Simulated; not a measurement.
# A ladder of methods for CH2NOSn (SMILES O=C=[N][SnH2])

The species is CH2NOSn (6 atoms), meant as a doublet with charge 0. As SMILES, `O=C=[N][SnH2]`. Geometry: optimised at PBE0/def2-SVP.

```
atom    x (Å)    y (Å)    z (Å)
   O   1.6970  -2.1138   1.2060
   C   1.0782  -1.2369   0.7351
   N   0.4807  -0.3060   0.2632
  Sn  -1.1165   0.5600  -0.6665
   H  -0.4221   1.3049  -2.0634
   H  -1.6752   1.7278   0.4794
```

Quantity: the adiabatic electron affinity (to the singlet anion, shapes relaxed at PBE0/def2-SVP, no zero-point term), in eV. The values are calculated.

The electron affinity is E(neutral) − E(anion): positive where the electron is bound.

```json
{"level": "USVWN5/def2-SVP (core potential)", "kind": "LDA", "program": "unnamed code", "value (eV)": "2.52", "less CCSD(T)/def2-SVP": "+0.31", "CPU time (all runs)": "2.5 s"}
{"level": "UPBE/def2-SVP (core potential)", "kind": "GGA", "program": "unnamed code", "value (eV)": "2.42", "less CCSD(T)/def2-SVP": "+0.21", "CPU time (all runs)": "4.3 s"}
{"level": "U-r2SCAN/def2-SVP (core potential)", "kind": "meta-GGA", "program": "unnamed code", "value (eV)": "2.42", "less CCSD(T)/def2-SVP": "+0.21", "CPU time (all runs)": "9.9 s"}
{"level": "UB3LYP/def2-SVP (core potential)", "kind": "global hybrid", "program": "unnamed code", "value (eV)": "2.56", "less CCSD(T)/def2-SVP": "+0.35", "CPU time (all runs)": "6.3 s"}
{"level": "U-wB97M-V/def2-SVP (core potential)", "kind": "range-separated hybrid", "program": "unnamed code", "value (eV)": "2.43", "less CCSD(T)/def2-SVP": "+0.22", "CPU time (all runs)": "28 s"}
{"level": "UB2PLYP/def2-SVP (core potential)", "kind": "double hybrid", "program": "unnamed code", "value (eV)": "2.38", "less CCSD(T)/def2-SVP": "+0.17", "CPU time (all runs)": "8.6 s"}
{"level": "RPA@PBE/def2-SVP (core potential)", "kind": "RPA", "program": "unnamed code", "value (eV)": "2.40", "less CCSD(T)/def2-SVP": "+0.19", "CPU time (all runs)": "10 s"}
{"level": "UCCSD(T)/def2-SVP (core potential)", "kind": "coupled cluster or CI", "program": "unnamed code", "value (eV)": "2.21", "less CCSD(T)/def2-SVP": "0.00", "CPU time (all runs)": "34 s"}
```

Differences are taken from UCCSD(T)/def2-SVP (core potential) for orientation; it has basis-set and higher-order errors of its own. Spin-orbit coupling, which can split open shells on such heavy atoms by tenths of an eV, is left out. The values span 2.21 to 2.56 eV. In the correlated wave-function rows the outer d shell of Sn is correlated, in sets not made for it. Times are those of the runs behind each value, whatever else they computed, on shared processors of several kinds: orders of magnitude only.

Hardware for the timed runs behind this: one thread of Arm Neoverse V1. The hosts were shared with other jobs. The program was a development build.
